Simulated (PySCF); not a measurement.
## [Pm(NC)2]+ at several levels of theory

Computed with PySCF 2.14.0 (density fitting, no spin-orbit coupling) at the geometry relaxed with PBE0:

```xyz
5
[Pm(NC)2]+ (singlet in the valence; each metal's 4f electrons, 4 of them, lie in its core potential, out of spins and levels)
Pm    0.0000    0.0000   -0.6142
N     1.7763    0.0000    0.6172
C     2.7365    0.0000    1.3330
N    -1.7763    0.0000    0.6172
C    -2.7365    0.0000    1.3330
```

```json
{"level": "PBE0", "basis": "Pm lcecp-1-SVP with ECP50, N def2-SVP, C def2-SVP", "state": "singlet", "HOMO (eV)": "-12.69", "gap (eV)": "4.60", "charge on Pm1 (e)": "1.62", "population of f-type functions on Pm1 (polarisation alone where 4f lies in the core)": "0.06", "dipole about the centre of mass (D)": "7.96", "largest force component (eV/Å)": "0.00"}
{"level": "PBE0", "basis": "Pm lcecp-1-TZVP with ECP50, N def2-TZVP, C def2-TZVP", "state": "singlet", "HOMO (eV)": "-12.80", "gap (eV)": "4.76", "charge on Pm1 (e)": "1.89", "population of f-type functions on Pm1 (polarisation alone where 4f lies in the core)": "0.06", "dipole about the centre of mass (D)": "7.97", "largest force component (eV/Å)": "0.69"}
```

In the lcecp rows the 4f levels are missing from HOMO and gap, and the state counts the valence alone.

Charges are Mulliken's, which hang on the basis. The relaxation used the grid (50, 194), these runs (75, 302) or, all-electron (x2c bases, spin-free X2C Hamiltonian), (99, 590).

Task: A further run in the first row's basis gives HOMO (eV) -11.15, gap (eV) 2.26, charge on Pm1 (e) 1.47, population of f-type functions on Pm1 (polarisation alone where 4f lies in the core) 0.06, dipole about the centre of mass (D) 7.53, largest force component (eV/Å) 1.05. Which level was it?
A. PBE
B. TPSS

Result: A. The others give HOMO -11.33 eV (TPSS).

In the first row's basis the gap widens with exact exchange: 2.3 to 2.7 eV for PBE, TPSS (none); 4.6 eV for PBE0 (a fixed share).

An lcecp potential fixes the number of 4f electrons, so in runs with it no electron can move into or out of that shell.

Time and hardware: 4 timed runs behind this (inputs of 5 atoms) took 3.1 to 8.2 s of wall time each, on 2 threads of Arm Neoverse V2. The hosts were shared, so the times are rough.
